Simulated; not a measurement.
Coupled-cluster run, C2H8Si2, SMILES `C1C[SiH2][SiH2]1`.

```yaml
crystal:
  periodic: [false, false, false]
  atoms:
    - {symbol: C, position_ang: [-0.885889, 0.473397, -0.627506]}
    - {symbol: C, position_ang: [-0.169972, 0.978184, 0.654547]}
    - {symbol: Si, position_ang: [1.355751, -0.164802, 0.594877]}
    - {symbol: Si, position_ang: [-0.257772, -1.327405, -0.611269]}
    - {symbol: H, position_ang: [-0.470871, 0.971977, -1.509345]}
    - {symbol: H, position_ang: [-1.965353, 0.639269, -0.636509]}
    - {symbol: H, position_ang: [-0.758299, 0.716502, 1.539905]}
    - {symbol: H, position_ang: [-0.001076, 2.056867, 0.681986]}
    - {symbol: H, position_ang: [1.954308, -0.600847, 1.886311]}
    - {symbol: H, position_ang: [2.434908, 0.406328, -0.259633]}
    - {symbol: H, position_ang: [-0.042268, -2.005394, -1.918971]}
    - {symbol: H, position_ang: [-1.116466, -2.199078, 0.239506]}
basis:
  gaussian: {orbitals: def2-SVP}
correlation: {method: ccsd_t}
```

```sh
$ dft run in.yaml --threads 4 --pin off --events-out ev --progress --plain --max-ram 10444MiB
```

The program prints (abridged):

```
Functional definition: HF
1038 factors; integrals over basis functions are off by at most 1.2e-3 eV
mean field evaluation 1: about -17902.3813 eV, gradient 2.7e1 eV
mean field evaluation 2: about -17902.3830 eV, gradient 2.7e1 eV
mean field evaluation 4: about -17904.7553 eV, gradient 3.4e0 eV
mean field evaluation 8: about -17904.7992 eV, gradient 4.3e-5 eV
mean field -17904.79921830 eV, -657.9892349637 hartree, gradient 1.3e-6 eV, S^2 0.000000; 0 other end points of the search recorded, 0 dependent functions left out
12 core orbitals not correlated: weight in the atoms' cores, before any rotation towards them, 1.000 or more for the frozen orbitals, at most 0.000 for the correlated occupied ones
reference -17904.79921830 eV, -657.9892349637 hartree; 12, 12 occupied and 80, 80 virtual orbitals, 1038 factors
second order -13.13925002 eV of doubles, -0.00000000 eV of singles
cycle   1  -14.29795927 eV  change    -1.2e0 eV  update   8.7e-2
cycle   2  -14.78496780 eV  change   -4.9e-1 eV  update   2.7e-2
cycle   3  -14.82974958 eV  change   -4.5e-2 eV  update   8.2e-3
cycle   4  -14.82839080 eV  change    1.4e-3 eV  update   2.6e-3
cycle   5  -14.82814159 eV  change    2.5e-4 eV  update   7.6e-4
cycle   6  -14.82795661 eV  change    1.8e-4 eV  update   2.6e-4
cycle   7  -14.82792406 eV  change    3.3e-5 eV  update   7.3e-5
cycle   8  -14.82793373 eV  change   -9.7e-6 eV  update   2.4e-5
perturbative correction -0.47203156 eV, -0.0173468399 hartree
Total energy: -17920.09918359 eV, -658.5514983176 hartree
```

Run time 3.1 s (4 threads of an AMD EPYC 7R13 on a shared host); peak host memory 0.48 GiB.

MP2 recovers 85.9 % of the CCSD(T) correlation energy and the triples give 3.1 %; T1 = 0.0105.
